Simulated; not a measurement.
# Nudged elastic band run: CH4AsO, charge -1

input.yaml

```yaml
crystal:
  periodic: [false, false, false]
  atoms:
    - { symbol: C, position_ang: [-0.690998, 0.409647, -0.15819] }
    - { symbol: As, position_ang: [0.65596, -1.157524, -0.044531] }
    - { symbol: O, position_ang: [1.162857, -1.138064, 1.575383] }
    - { symbol: H, position_ang: [-0.292529, 1.263605, 0.431037] }
    - { symbol: H, position_ang: [-1.65479, 0.097706, 0.302744] }
    - { symbol: H, position_ang: [-0.885139, 0.737255, -1.20532] }
    - { symbol: H, position_ang: [1.70464, -0.212625, -0.901112] }
total_charge: -1
basis:
  gaussian: { orbitals: def2-SVP }
hamiltonian:
  xc: pbe
  dispersion: d4
neb:
  order_check: false
  images: 9
  f_tol: 0.05
  max_iterations: 31
  initial_path: idpp
  final_atoms:
    - { symbol: C, position_ang: [-0.58987642, 0.55671614, -0.11703435] }
    - { symbol: As, position_ang: [1.29133936, -0.24059413, 0.21696546] }
    - { symbol: O, position_ang: [1.05784306, -1.28805951, 1.53239955] }
    - { symbol: H, position_ang: [-0.79768453, 1.33816246, 0.64724571] }
    - { symbol: H, position_ang: [-1.3409078, -0.25240293, 0.0098705] }
    - { symbol: H, position_ang: [-0.69552672, 1.00874798, -1.12964079] }
    - { symbol: H, position_ang: [1.07481406, -1.12257002, -1.15979508] }
```

Run as:

```bash
$ dft run input.yaml --threads 1 --pin off --max-ram 2048MiB --backend cpu --events-out ev --progress --plain --runs-dir out
```

Output, in part (warnings, iteration lines, the closing report on the highest movable image, with atoms numbered from 0):

```
NEB end point (image 0): max|allowed force component| = 1.196e-2 eV/Å (the criterion of neb.relax_end_points is 1.000e-2)
NEB end point (image 10): max|allowed force component| = 5.880e-3 eV/Å (the criterion of neb.relax_end_points is 1.000e-2)
NEB iter   1: max|band force component| = 5.347e0 eV/Å  barrier→ = 3.1695 eV  barrier← = 3.1696 eV  Δτ_max = 0.2000 Å  (354 SCF iters)
NEB iter   2: max|band force component| = 1.390e0 eV/Å  barrier→ = 2.7164 eV  barrier← = 2.7165 eV  Δτ_max = 0.0988 Å  (317 SCF iters)
NEB iter   3: max|band force component| = 1.129e0 eV/Å  barrier→ = 2.6926 eV  barrier← = 2.6926 eV  Δτ_max = 0.0624 Å  (267 SCF iters)
NEB iter   4: max|band force component| = 9.321e-1 eV/Å  barrier→ = 2.6397 eV  barrier← = 2.6398 eV  CI = image 5  Δτ_max = 0.0550 Å  (268 SCF iters)
NEB iter   5: max|band force component| = 3.601e-1 eV/Å  barrier→ = 2.6310 eV  barrier← = 2.6311 eV  CI = image 5  Δτ_max = 0.0186 Å  (271 SCF iters)
NEB iter   6: max|band force component| = 1.374e-1 eV/Å  barrier→ = 2.6347 eV  barrier← = 2.6347 eV  CI = image 5  Δτ_max = 0.0106 Å  (268 SCF iters)
NEB iter   7: max|band force component| = 8.895e-2 eV/Å  barrier→ = 2.6340 eV  barrier← = 2.6340 eV  CI = image 5  Δτ_max = 0.0122 Å  (263 SCF iters)
NEB iter   8: max|band force component| = 4.945e-2 eV/Å  barrier→ = 2.6333 eV  barrier← = 2.6333 eV  CI = image 5  Δτ_max = 0.0063 Å  (252 SCF iters)
NEB iter   9: max|band force component| = 9.237e-2 eV/Å  barrier→ = 2.6330 eV  barrier← = 2.6331 eV  CI = image 5  Δτ_max = 0.0096 Å  (31 SCF iters)
NEB iter  10: max|band force component| = 1.784e-2 eV/Å  barrier→ = 2.6329 eV  barrier← = 2.6330 eV  CI = image 5  Δτ_max = 0.0000 Å  (509 SCF iters)
Total energy: -63965.07274739 eV, -2350.6730663829 hartree
Atom 0 at    -0.713506     0.503284    -0.092723 Å, force     0.014027     0.015848     0.004733 eV/Å
Atom 1 at     0.870360    -0.638489     0.165263 Å, force     0.006271    -0.001880     0.011389 eV/Å
Atom 2 at     1.339939    -1.418327     1.646171 Å, force    -0.005097    -0.000924    -0.009550 eV/Å
Atom 3 at    -0.739064     1.416005     0.555008 Å, force    -0.006144    -0.000444    -0.000960 eV/Å
Atom 4 at    -1.700700    -0.006988     0.049126 Å, force    -0.001642    -0.004682    -0.001030 eV/Å
Atom 5 at    -0.653886     0.842508    -1.150035 Å, force    -0.004023    -0.008491    -0.003366 eV/Å
Atom 6 at     1.596858    -0.697992    -1.172798 Å, force    -0.003392     0.000573    -0.001215 eV/Å
Dipole moment:    -0.344705     0.410736    -0.559882 e Å
```

The forces met the threshold. The band force fell under the threshold earlier too, but the program's further tests of the path sent the band on. Neighbouring images differ by up to 1.3 eV, so the band resolves the path poorly. A vibrational analysis at the climbing image gives one clearly imaginary mode, 1157i cm⁻¹: a first-order saddle point. Limits of this set-up: an anion without diffuse functions, the dipole of an ion depends on the origin.

Final band (atoms are numbered from 1 in the order of the input):

```json
{"image": "0", "path coordinate (Å)": "0.00", "energy (kJ/mol)": "0.0", "height of As2 over the plane of its neighbours (Å)": "0.83"}
{"image": "1", "path coordinate (Å)": "0.30", "energy (kJ/mol)": "0.6", "height of As2 over the plane of its neighbours (Å)": "0.82"}
{"image": "2", "path coordinate (Å)": "0.60", "energy (kJ/mol)": "5.8", "height of As2 over the plane of its neighbours (Å)": "0.78"}
{"image": "3", "path coordinate (Å)": "0.91", "energy (kJ/mol)": "26.8", "height of As2 over the plane of its neighbours (Å)": "0.65"}
{"image": "4", "path coordinate (Å)": "1.21", "energy (kJ/mol)": "130.2", "height of As2 over the plane of its neighbours (Å)": "0.34"}
{"image": "5", "path coordinate (Å)": "1.51", "energy (kJ/mol)": "254.0", "height of As2 over the plane of its neighbours (Å)": "0.00"}
{"image": "6", "path coordinate (Å)": "1.80", "energy (kJ/mol)": "138.5", "height of As2 over the plane of its neighbours (Å)": "-0.32"}
{"image": "7", "path coordinate (Å)": "2.08", "energy (kJ/mol)": "32.4", "height of As2 over the plane of its neighbours (Å)": "-0.62"}
{"image": "8", "path coordinate (Å)": "2.37", "energy (kJ/mol)": "7.7", "height of As2 over the plane of its neighbours (Å)": "-0.77"}
{"image": "9", "path coordinate (Å)": "2.66", "energy (kJ/mol)": "0.9", "height of As2 over the plane of its neighbours (Å)": "-0.82"}
{"image": "10", "path coordinate (Å)": "2.95", "energy (kJ/mol)": "0.0", "height of As2 over the plane of its neighbours (Å)": "-0.83"}
```

The run took 6.5 min on 1 CPU thread of a shared host.
